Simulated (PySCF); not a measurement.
Compound: C₄HClF₃N (charge +1 and doublet state).
Atom-mapped SMILES: `[N:1]#[C:2][C+:3]([Cl:4])[CH:5][C:6]([F:7])([F:8])[F:9]` (hydrogens: H10 on C5)

Cartesian coordinates in Å at the GFN2-xTB level; atoms count from 1:
```xyz
10
C4HClF3N angstrom
N      3.141   -0.967    0.834
C      2.200   -0.458    0.447
C      1.022    0.148   -0.111
Cl     1.344    1.502   -1.084
C     -0.169   -0.383    0.216
C     -1.517    0.244   -0.171
F     -2.374    0.174    0.823
F     -1.392    1.510   -0.551
F     -1.981   -0.458   -1.204
H     -0.265   -1.308    0.779
```

The hyperfine couplings belong to this conformer and change with its torsions.

Level of theory: UKS B3LYP, pcH-1 on C Cl F H N, non-relativistic, mean-field spin-orbit, GIAO in PySCF 2.14.0. Isolated species at its GFN2-xTB geometry (one conformer only). The geometry wasn't refined by DFT: couplings that depend on bond lengths, twists or pyramidal angles can differ widely from those at the functional's own minimum, by a factor of two or more for some ions and for spin on atoms past the first row. The SCF solution wasn't tested for stability.

(1) Give the principal g shifts and their parts.

(2) How much does each term add to the isotropic shift?

(3) What effective moment and Curie constant follow for a powder?

(4) At 9.329 GHz, how far is the centre of the isotropic spectrum from where a free electron (g = 2.002319) resonates?

(5) In a frozen sample, at which fields do the three g values resonate at 9.5, 34, 94 and 263 GHz (hyperfine left aside), and which band first spreads them over more than twice a line width of 0.5 mT?

## Answers

(1) 
```
                    Δg (ppt)      1      2      3
relativistic mass correction  -0.22  -0.22  -0.22
            gauge correction   0.00   0.05   0.05
   orbital Zeeman/spin–orbit   0.51  12.07  29.46
                       total   0.29  11.90  29.29
```

So g = 2.00261, 2.01422, 2.03161 and g_iso = 2.01615; the tensor is rhombic: the two nearest values differ by 40 % of g3 − g1. Axes: g2 points within 10° of the C5–C6 bond and g3 points within 12° of the C3–Cl4 bond.

(2) The orbital-Zeeman/spin–orbit term 14.01, the mass correction -0.22 and the gauge correction 0.03 ppt, for a total of 13.83 ppt. The orbital-Zeeman/spin–orbit term is the largest in size. The mass correction is the same along every axis, so the anisotropy comes from the other two: their spans along these axes are 0.05 (gauge) and 28.94 ppt (orbital Zeeman/spin–orbit).

(3) With the mean of g² = 4.0650 and S(S+1) = 0.75: μ_eff = √(⟨g²⟩S(S+1)) = 1.746 μB and χT = 0.12505·⟨g²⟩·S(S+1) = 0.381 cm³ K/mol (cgs; spin-Hamiltonian part alone).

(4) B = hν/(g μB) with μB/h = 13.99624 MHz/mT gives 332.88 mT for the free electron and 330.60 mT at g_iso, 2.28 mT lower.

(5) 
```csv
band,GHz,B(g3) mT,B(g2) mT,B(g1) mT,spread mT
X,9.5,334.10,336.98,338.93,4.84
Q,34.0,1195.71,1206.04,1213.03,17.31
W,94.0,3305.79,3334.34,3353.66,47.87
J,263.0,9249.19,9329.07,9383.12,133.93
```

The spread grows in proportion to the frequency. X band is the first where it exceeds 1.0 mT.

Largest spin populations (Mulliken): C5 (+0.52), Cl4 (+0.26), N1 (+0.18) and C3 (+0.09). Three atoms exceed +0.15. The angles at C5 add up to 360.0°, so it is planar.

The HOMO–LUMO gaps are 5.94 eV among the α and 2.66 eV among the β orbitals.

Timing: the PySCF run behind this (10 atoms in its input) needed 64 s of wall time on one thread of Arm Neoverse V2, with a peak memory of 0.95 GiB. The host was shared, so the time is rough.
